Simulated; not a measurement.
Reactions of `C[Se][GeH3]`.

Program: an electronic-structure code. Geometries: PBE0-D4/def2-TZVP. ΔE: electronic, gas phase. CCSD(T)/CBS is the MP2 limit (def2-TZVPP, def2-QZVPP) plus CCSD(T) − MP2 in def2-TZVPP, frozen cores. This one scheme is used for every species. Functionals use def2-TZVPP. def2 core potentials past Kr. For Ge, Se, Te outer-core shells are correlated without core-valence functions, which leaves a few kJ/mol of doubt a bond. Scalar relativity is left out up to krypton. Each species was taken in one conformer, which may not be the lowest.

```json
{"reaction": "`C[Se][GeH3]` + `O[SiH2][TeH]` → `C[Te][SiH2]O` + `[GeH3][SeH]`", "CCSD(T)/CBS(def2) (kJ/mol)": "-8"}
{"reaction": "`C[Se][GeH3]` + `OC(F)(F)F` → `FC(F)(F)[O][GeH3]` + `C[SeH]`", "CCSD(T)/CBS(def2) (kJ/mol)": "25"}
{"reaction": "`C[Se][GeH3]` + `[CH3][AlH2]` → `[CH3][AlH][Se]C` + GeH₄", "CCSD(T)/CBS(def2) (kJ/mol)": "-73"}
{"reaction": "`C[Se][GeH3]` + `CC#N` → `C[Se]CC#N` + GeH₄", "CCSD(T)/CBS(def2) (kJ/mol)": "103"}
{"reaction": "`C[Se][GeH3]` + `B[C@@H](F)[C@H](O)F` → `B[CH](F)[GeH3]` + `C[Se]C(O)F`", "CCSD(T)/CBS(def2) (kJ/mol)": "?"}
```

Task: Fill in the missing values. (Estimate.)

Result: Computed: `C[Se][GeH3]` + `B[C@@H](F)[C@H](O)F` → `B[CH](F)[GeH3]` + `C[Se]C(O)F`: +88.4 kJ/mol.

Largest T1 diagnostic: 0.012, for `B[CH](F)[GeH3]`.

Wall times of runs on species here (5 to 11 atoms): PBE0-D4/def2-TZVPP single point (15 runs), 0.55 to 6.5 s each; CCSD(T)/def2-TZVPP single point (15 runs), 2.8 s to 6.8 min each. They ran on 2 to 4 threads of various Arm Neoverse and Intel Xeon processors (where recorded). Some hosts were shared, so the times are rough. The program was a development build.
